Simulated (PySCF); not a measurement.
PySCF input:

```python
from pyscf import gto, scf, dft

mol = gto.M(
    atom='''
    O    -0.00000000   -0.00000000   -0.89733765
    Si    0.00000000    0.00000000    0.64592666
    H    -0.00000000   -0.00000000   -1.86427210
    ''',
    basis='def2-tzvpd',
    charge=1,
    spin=0,
    verbose=4,
)

mf = scf.RHF(mol).density_fit(auxbasis='def2-universal-jkfit')
mf.conv_tol = 1e-9
mf.max_cycle = 100
mf.max_memory = 1500
mf.kernel()
if not mf.converged:
    mf = mf.newton()
    mf.kernel(mf.make_rdm1())
mf.analyze()
```

Task: Predict the final energy.

Result: -364.17343 Eh (HF/def2-TZVPD).

It need not be the lowest isomer of its formula.
